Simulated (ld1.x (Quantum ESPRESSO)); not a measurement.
# Pseudopotential generation for Sb (Z = 51): PAW, PBEsol, scalar-relativistic.

| Quantity | Value |
| --- | --- |
| Element | antimony |
| Generator | ld1.x (Quantum ESPRESSO) 7.5 |
| Type | PAW |
| Functional | PBEsol |
| Relativity | scalar-relativistic |
| Frozen core | [Kr] 4d10 |
| Valence charge | 5 |
| Reference configuration | 5s1 5p4 |
| Partial waves | 5s (bound): rcut 1.85, rcutus 2.25 bohr; 5s channel at -0.55 Ry: rcut 1.85, rcutus 2.25 bohr; 5p (bound): rcut 1.60, rcutus 2.20 bohr; 5p channel at 0.4 Ry: rcut 1.60, rcutus 2.20 bohr; 5d channel at 0.25 Ry: rc 2.40 bohr |
| Local potential | the d channel |
| Core correction | Bessel-smoothed model core, default radius (core density twice the valence density) |
| Augmentation charge | BESSEL, radius 1.45 bohr |

Is a potential produced?

No. ld1.x (Quantum ESPRESSO) 7.5 stopped with "new_paw_hamiltonian: negative rho": the spherical valence density built from the smooth waves and the augmentation charge turned negative at some radius.

The run behind this lasted 0.14 s of wall time on one thread (processor not recorded).
